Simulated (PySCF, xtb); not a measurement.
In2(mu-NH2)2(Cl)4 (Cl₄H₄In₂N₂), SMILES [NH2][In]([Cl])[Cl].[NH2][In]([Cl])[Cl] (of the two monomers; the molecule is their bridged dimer), neutral, multiplicity 1.

GFN2-xTB in xtb at its own geometry gives an orbital gap of 3.68 eV and a dipole moment of 0.07 D.

Geometry optimised at B3LYP-D3(BJ)/def2-SVP. The isomer is the one that the SMILES or the coordinates give; other isomers of the formula were not compared. The def2 effective core potentials stand for the cores of In; spin–orbit coupling is left out. One conformer was computed; it need not be the lowest.

### Question
What does PySCF with r2SCAN/def2-SVP give? (Estimate from the structure and the level; the computed values follow.)

### Answer
gap 4.83 eV (levels -7.72 and -2.89 eV), dipole 0.00 D.
